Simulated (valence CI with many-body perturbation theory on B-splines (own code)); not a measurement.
## Missing levels of Lv⁸⁵⁺

Calculated by valence CI with perturbative core correlation (CI+MBPT): three valence electrons over a frozen Dirac-Fock core [Ar] 3d10, a basis of 11 s, 11 p, 9 d, 7 f, 5 g, 2 h, 1 i functions for each j, with the one-electron correlation potential Σ1, the two-electron term Σ2, the three-electron term Σ3, Breit, model QED; selected CI, second order for the rest (own B-spline code, finite nucleus).

The last digits are not significant, and no measured levels were compared; by estimate large intervals hold to a few tenths of a per cent, small ones and those within an open d or f shell to about a per cent. The start configuration was taken from a lighter ion of the sequence.

```tsv
Level	E (Ry)
(4s^2 4p1/2) J=1/2	0.00
(4s 4p1/2^2) J=1/2	16.15
(4s^2 4p3/2) J=3/2	?
(4s 4p1/2 4p3/2) J=3/2 [a]	?
(4s 4p1/2 4p3/2) J=5/2	?
(4s 4p1/2 4p3/2) J=3/2 [b]	104.66
(4s 4p1/2 4p3/2) J=1/2	104.89
(4s^2 4d3/2) J=3/2	111.75
(4p1/2^2 4p3/2) J=3/2	120.77
(4s 4p1/2 4d3/2) J=3/2 [a]	?
(4s 4p1/2 4d3/2) J=5/2	?
(4s^2 4d5/2) J=5/2	126.61
(4s 4p1/2 4d3/2) J=1/2	127.65
(4s 4p1/2 4d3/2) J=3/2 [b]	128.03
(4s 4p1/2 4d5/2) J=5/2 [a]	140.80
(4s 4p1/2 4d5/2) J=7/2	141.85
(4s 4p1/2 4d5/2) J=5/2 [b]	142.62
(4s 4p1/2 4d5/2) J=3/2	142.80
(4p1/2^2 4d3/2) J=3/2	143.05
(4s^2 4f5/2) J=5/2	?
```

Levels are named by their leading jj configuration (3d3/2^4 stands for four electrons in 3d with j = 3/2), which in mixed levels can hold well under half, so a name can repeat and another be missing. Letters in brackets count levels of one name in rising energy.

(1) The levels stand in rising order. What does the calculation give for the missing energies?

Results:

(1) (4s^2 4p3/2) J=3/2 87.86; (4s 4p1/2 4p3/2) J=3/2 [a] 101.92; (4s 4p1/2 4p3/2) J=5/2 103.18; (4s 4p1/2 4d3/2) J=3/2 [a] 124.60; (4s 4p1/2 4d3/2) J=5/2 125.86; (4s^2 4f5/2) J=5/2 150.21.

Time and hardware: the run behind this took 2 min on one thread of Arm Neoverse V1. The host was shared with other jobs, which can slow a run.
